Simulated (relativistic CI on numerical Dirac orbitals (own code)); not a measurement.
Electric-dipole lines of Rn⁸⁺

Computed by Dirac-Coulomb-Breit CI, orbitals from a KLI potential per configuration, QED by a radiative potential, unscaled Slater integrals (own radial code, finite nucleus).

CI space (outside the closed core [Kr] 4d10 4f14 5s2): 5p⁶5d¹⁰, 5p⁶5d⁹6s, 5p⁶5d⁹5f, 5p⁶5d⁹6p, 5p⁶5d⁹5g, 5p⁶5d⁹6d, 5p⁶5d⁹7s, 5p⁵5d¹⁰5f, 5p⁶5d⁹7p, 5p⁶5d⁹6f. Double excitations out of closed p, d and f shells are left out; levels of such configurations are missing from the list, as are those of other unlisted configurations, and high levels can miss mixing partners.

| λ vac (nm) | Lower | Upper | A (s⁻¹) | log gf | S velocity/length |
| --- | --- | --- | --- | --- | --- |
| 10.927 | 5p⁶5d¹⁰ ¹S0 [1] | 5p⁶5d⁹6f ¹P°1 [106] | 1.04e+12 | 0.75 | 0.55 |
| 13.982 | 5p⁶5d¹⁰ ¹S0 [1] | 5p⁶5d⁹5f ¹P°1 [54] | 1.17e+12 | 1.01 | 0.62 |
| 21.057 | 5p⁶5d¹⁰ ¹S0 [1] | 5p⁶5d⁹6p ¹P°1 [12] | 4.91e+10 | -0.01 | 0.75 |
| 32.999 | 5p⁶5d⁹5f ³H°6 [21] | 5p⁶5d⁹5g ³I7 [86] | 4.65e+10 | 1.06 | 0.95 |
| 33.013 | 5p⁶5d⁹5f ³H°4 [31] | 5p⁶5d⁹5g ³I5 [104] | 4.34e+10 | 0.89 | 0.96 |
| 33.192 | 5p⁶5d⁹5f ³H°5 [22] | 5p⁶5d⁹5g ¹I6 [88] | 4.36e+10 | 0.97 | 0.96 |
| 33.614 | 5p⁶5d⁹5f ¹H°5 [32] | 5p⁶5d⁹5g ³I6 [105] | 4.46e+10 | 0.99 | 0.96 |
| 33.667 | 5p⁶5d⁹5f ³F°3 [24] | 5p⁶5d⁹5g ³F4 [92] | 2.64e+10 | 0.61 | 0.95 |
| 33.864 | 5p⁶5d⁹5f ³F°4 [25] | 5p⁶5d⁹5g ³G5 [93] | 2.58e+10 | 0.69 | 0.96 |
| 33.983 | 5p⁶5d⁹5f ¹G°4 [26] | 5p⁶5d⁹5g ³H5 [96] | 2.93e+10 | 0.75 | 0.96 |
| 34.046 | 5p⁶5d⁹5f ³G°3 [34] | 5p⁶5d⁹5g ³F4 [109] | 3.24e+10 | 0.70 | 0.94 |
| 34.289 | 5p⁶5d⁹5f ³G°4 [35] | 5p⁶5d⁹5g ³H5 [110] | 4.06e+10 | 0.90 | 0.96 |
| 34.371 | 5p⁶5d⁹5f ³G°5 [27] | 5p⁶5d⁹5g ³H6 [95] | 3.90e+10 | 0.95 | 0.96 |
| 34.790 | 5p⁶5d⁹5f ¹F°3 [28] | 5p⁶5d⁹5g ¹G4 [99] | 3.07e+10 | 0.70 | 0.96 |
| 40.480 | 5p⁶5d⁹6p ³F°4 [10] | 5p⁶5d⁹7s ³D3 [55] | 1.37e+10 | 0.37 | 0.95 |
| 41.830 | 5p⁶5d⁹6p ³P°2 [6] | 5p⁶5d⁹6d ³F3 [40] | 1.09e+10 | 0.30 | 0.97 |
| 42.348 | 5p⁶5d⁹6p ³P°2 [6] | 5p⁶5d⁹6d ³D2 [39] | 1.98e+10 | 0.42 | 0.97 |
| 42.428 | 5p⁶5d⁹6p ³F°3 [7] | 5p⁶5d⁹6d ³F3 [40] | 1.29e+10 | 0.39 | 0.97 |
| 42.801 | 5p⁶5d⁹6p ³F°2 [8] | 5p⁶5d⁹6d ³G3 [48] | 2.47e+10 | 0.68 | 0.97 |
| 43.340 | 5p⁶5d⁹6p ³F°3 [7] | 5p⁶5d⁹6d ³G4 [38] | 2.55e+10 | 0.81 | 0.98 |
| 43.868 | 5p⁶5d⁹6p ³P°2 [6] | 5p⁶5d⁹6d ³S1 [37] | 2.45e+10 | 0.33 | 0.97 |
| 51.094 | 5p⁶5d⁹6d ³G4 [38] | 5p⁶5d⁹6f ³H°5 [75] | 2.26e+10 | 0.99 | 0.93 |
| 51.122 | 5p⁶5d⁹6d ³G3 [48] | 5p⁶5d⁹6f ³H°4 [90] | 2.26e+10 | 0.90 | 0.93 |
| 51.857 | 5p⁶5d⁹6s ³D3 [2] | 5p⁶5d⁹6p ³D°3 [13] | 7.60e+09 | 0.33 | 0.94 |
| 52.098 | 5p⁶5d⁹6p ³F°4 [10] | 5p⁶5d⁹6d ³F4 [45] | 5.52e+09 | 0.31 | 0.95 |
| 52.945 | 5p⁶5d⁹6d ³G5 [42] | 5p⁶5d⁹6f ³H°6 [76] | 2.29e+10 | 1.10 | 0.92 |
| 53.026 | 5p⁶5d⁹6d ³G4 [51] | 5p⁶5d⁹6f ³H°5 [97] | 2.25e+10 | 1.02 | 0.93 |
| 53.250 | 5p⁶5d⁹6d ³D3 [43] | 5p⁶5d⁹6f ¹G°4 [80] | 1.69e+10 | 0.81 | 0.96 |
| 53.491 | 5p⁶5d⁹6s ³D1 [4] | 5p⁶5d⁹6p ³D°1 [16] | 1.01e+10 | 0.12 | 0.96 |
| 53.499 | 5p⁶5d⁹6s ³D2 [3] | 5p⁶5d⁹6p ³D°3 [13] | 4.55e+09 | 0.14 | 0.99 |
| 53.502 | 5p⁶5d⁹6d ³F3 [53] | 5p⁶5d⁹6f ³G°4 [102] | 1.87e+10 | 0.86 | 0.97 |
| 53.567 | 5p⁶5d⁹6d ³F4 [45] | 5p⁶5d⁹6f ³G°5 [81] | 1.80e+10 | 0.93 | 0.98 |
| 53.994 | 5p⁶5d⁹6p ³D°1 [16] | 5p⁶5d⁹6d ³D2 [52] | 1.23e+10 | 0.43 | 0.97 |
| 54.041 | 5p⁶5d⁹6p ¹D°2 [11] | 5p⁶5d⁹6d ¹D2 [44] | 1.01e+10 | 0.35 | 0.96 |
| 54.113 | 5p⁶5d⁹6p ³F°4 [10] | 5p⁶5d⁹6d ³G5 [42] | 1.87e+10 | 0.96 | 0.97 |
| 54.166 | 5p⁶5d⁹6p ¹D°2 [11] | 5p⁶5d⁹6d ³D3 [43] | 1.02e+10 | 0.50 | 0.97 |
| 54.393 | 5p⁶5d⁹6p ³F°3 [15] | 5p⁶5d⁹6d ³G4 [51] | 1.84e+10 | 0.87 | 0.98 |
| 54.543 | 5p⁶5d⁹6s ³D2 [3] | 5p⁶5d⁹6p ¹P°1 [12] | 9.46e+09 | 0.10 | 0.95 |
| 54.602 | 5p⁶5d⁹6p ³D°2 [17] | 5p⁶5d⁹6d ³F3 [53] | 1.38e+10 | 0.64 | 0.97 |
| 54.696 | 5p⁶5d⁹6s ³D3 [2] | 5p⁶5d⁹6p ³F°4 [10] | 1.13e+10 | 0.66 | 0.98 |
| 54.870 | 5p⁶5d⁹6s ³D2 [3] | 5p⁶5d⁹6p ¹D°2 [11] | 9.06e+09 | 0.31 | 0.98 |
| 54.963 | 5p⁶5d⁹6p ³D°3 [13] | 5p⁶5d⁹6d ³F4 [45] | 1.29e+10 | 0.72 | 0.97 |
| 55.234 | 5p⁶5d⁹6s ¹D2 [5] | 5p⁶5d⁹6p ³F°3 [15] | 1.07e+10 | 0.53 | 0.99 |
| 79.119 | 5p⁶5d⁹6s ³D3 [2] | 5p⁶5d⁹6p ³P°2 [6] | 3.35e+09 | 0.20 | 0.97 |
| 80.746 | 5p⁶5d⁹6s ³D2 [3] | 5p⁶5d⁹6p ³F°3 [7] | 2.15e+09 | 0.17 | 0.99 |

Terms are leading LS components. Brackets give the number of a level in order of energy, since labels repeat. The list gives strong lines, with weight on those to low levels, among the lowest 111 of 123 levels, so that lines to higher ones, which can be the strongest, are missing. Levels whose partners in the same complex of configurations lie outside the list can be far off, and so can their lines. Rates are taken at the computed energies, electric ones in the length gauge. A velocity-to-length ratio far from 1 marks an uncertain rate.

At this charge configurations can still be misplaced by up to about 7 % of their energy. Levels and lines within the n = 5 or 6 shells can be off by up to 10 % or somewhat more, and those that change n by about 2 %, since core polarisation is missing. Levels that differ in their count of f electrons can be misplaced by several ten thousand cm⁻¹, since the correlation energy of f electrons is missing or only estimated; rates across such gaps can be off by orders of magnitude.

**Question.** From the table, what is the radiative lifetime of 5p⁶5d⁹6p ¹P°1?

**Answer.** The listed rates from this level add up to about 5.86e+10 s⁻¹, 98 % of its decay; with all channels τ = 1.67e-11 s.

LS names give the leading component of a level, which can be under half, so a name can repeat, a term be missing and a line seem to break the LS rules.

The run behind this took 0.81 s (wall time) on one thread of Intel Xeon 6975P-C (Granite Rapids). The host was shared with other jobs, which can slow a run.
